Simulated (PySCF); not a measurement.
Ligand exchange on a metal centre used in film growth or etching (W OH-CH3). All species are isolated molecules in the gas phase. One relaxed conformer stands for each flexible species; it need not be the lowest.

Calculation: TPSSh-D3(BJ)/def2-TZVP // BP86-D3(BJ)/def2-SVP (PySCF 2.14.0). All candidates: neutral, multiplicity 1. 

```
Item             Result
-------------  --------
LUMO           -2.85 eV
HOMO           -7.21 eV
HOMO–LUMO gap   4.36 eV
```

Q: Name which member has these values.
A. [W(OH)(CH3)5]
B. [W(OH)6]
C. [W(OH)5(CH3)]
D. [W(OH)4(CH3)2]

A: C, [W(OH)5(CH3)]. The others give [W(OH)6]: -3.18 eV, -7.89 eV, 4.71 eV; [W(OH)(CH3)5]: -2.43 eV, -6.54 eV, 4.12 eV; [W(OH)4(CH3)2]: -2.57 eV, -6.83 eV, 4.26 eV
